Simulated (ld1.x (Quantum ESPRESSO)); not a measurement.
# Configuration tests for Ra (Z = 88) (PAW)

radium, PAW, made with ld1.x (Quantum ESPRESSO) 7.5 (Wu–Cohen, scalar-relativistic). Core [Xe] 4f14 5d10, reference 6s2 6p6 6d0 7s2 7p0. Waves: 6s (bound): rcut 2.15, rcutus 2.85 bohr; 7s (bound): rcut 2.15, rcutus 2.85 bohr; 6p (bound): rcut 3.55, rcutus 3.95 bohr; 7p (bound, empty): rcut 3.55, rcutus 3.95 bohr; 6d (bound, empty): rcut 2.60, rcutus 3.45 bohr; 6d channel at 0.85 Ry: rcut 2.60, rcutus 3.45 bohr. Local part: all-electron potential smoothed inside 3.30 bohr (lloc = -1). Core correction: Bessel-smoothed model core, default radius (core density twice the valence density). Augmentation charge: BG, radius 2.35 bohr.

Energies are relative to the spin-unpolarised reference configuration 6s2 6p6 6d0 7s2 7p0; without spin polarisation the order of configurations can differ from experiment. Not all tests gave a result: test run stopped at test 4 of 7 (negative rho).

Its overlap operator is not positive definite in a basis up to 400 Ry (lowest eigenvalue p -0.59), so the file is unfit for use: the generalised eigenproblem breaks down once the basis is large enough, and its test numbers describe a broken file.

```csv
valence configuration,charge,ΔE all-electron (eV),error AE − PS (meV)
6s2 6p6 6d0 7s1 7p0,+1,5.448,-0.9
6s2 6p6 6d0 7s0 7p0,+2,15.468,+2.4
6s2 6p6 6d0 7s1.5 7p0,+0.5,2.180,-0.5
```

Levels in the configuration 6s2 6p6 6d0 7s1.5 7p0:

```
level  all-electron (eV)  pseudo (eV)
   6s            -37.736      -37.719
   6p            -19.294      -19.285
   7s             -5.435       -5.436
```

The ghost test of this file was not conclusive.

Cost: the run behind this took 2.7 s (wall time) on one thread (processor not recorded).
